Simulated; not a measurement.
Reaction (formal exchange of groups at a Ge–C bond): `[SiH3][C](=S)[GeH3]` + `C=CCC` → `C=C[CH2][GeH3]` + `CC([SiH3])=S`

Calculated with an electronic-structure code (gas phase, PBE0-D4/def2-TZVP geometries, no zero-point term in ΔE). CCSD(T)/CBS adds triple-zeta CCSD(T) − MP2 to the extrapolated MP2 energy (def2 sets, frozen cores). For Ge outer-core shells are correlated without core-valence functions, which leaves a few kJ/mol of doubt a bond. Scalar relativity is left out up to krypton. Each species was taken in one conformer, which may not be the lowest.

`[SiH3][C](=S)[GeH3]`:

```xyz
10

Si    1.103   -1.280    0.252
C    -0.563   -0.418    0.019
S    -1.893   -1.339    0.075
Ge   -0.761    1.526   -0.271
H     1.214   -2.372   -0.745
H     2.227   -0.322    0.071
H     1.150   -1.836    1.627
H    -1.539    1.730   -1.578
H     0.616    2.209   -0.362
H    -1.553    2.102    0.910
```

`C=CCC`:

```xyz
12

C    -1.351   -1.339    0.595
C    -0.400   -0.858   -0.194
C     0.697    0.057    0.237
C     0.676    1.384   -0.513
H    -1.384   -1.093    1.652
H    -2.127   -1.995    0.218
H    -0.407   -1.127   -1.250
H     0.625    0.231    1.315
H     1.662   -0.435    0.063
H     0.756    1.228   -1.592
H    -0.255    1.923   -0.324
H     1.508    2.023   -0.207
```

`C=C[CH2][GeH3]`:

Cartesian coordinates in Å:
```
C -1.952 0.378 -0.568
C -1.015 -0.461 -0.145
C 0.405 -0.456 -0.581
Ge 1.581 0.255 0.834
H -1.739 1.138 -1.313
H -2.965 0.333 -0.186
H -1.280 -1.204 0.606
H 0.545 0.159 -1.473
H 0.754 -1.467 -0.807
H 1.354 -0.530 2.138
H 1.253 1.737 1.076
H 3.058 0.118 0.419
```

`CC([SiH3])=S`:

```xyz
10

C     0.650    1.301   -0.267
C     0.655   -0.152    0.054
Si   -0.976   -1.105    0.208
S     2.006   -1.009    0.301
H     0.063    1.847    0.481
H     1.660    1.711   -0.312
H     0.140    1.469   -1.223
H    -1.111   -1.583    1.606
H    -0.951   -2.253   -0.729
H    -2.136   -0.226   -0.118
```

```csv
level,ΔE (kJ/mol)
MP2/def2-QZVPP,-20.4
SCS-MP2/def2-QZVPP,-17.4
```

(1) What does CCSD(T)/CBS give? (Estimate.)

Largest T1 diagnostic among the species: 0.016.

## Answers

(1) Computed: -18.6 kJ/mol. The listed levels differ from it by -1.8, 1.2 kJ/mol.

CCSD(T)/CBS has its own doubt, a few kJ/mol and more with outer-core shells, so smaller differences from it don't rank the levels.

Wall times of runs on species here (10 to 12 atoms): PBE0-D4/def2-TZVP relaxation (4 runs), 19 to 41 s each; MP2/def2-QZVPP single point (4 runs), 19 to 39 s each; PBE0-D4/def2-TZVP vibrational analysis (3 runs), 1.8 to 3.8 min each. They ran on 2 to 4 threads of various Arm Neoverse and Intel Xeon processors (where recorded). Some hosts were shared with other jobs. The program was a development build.
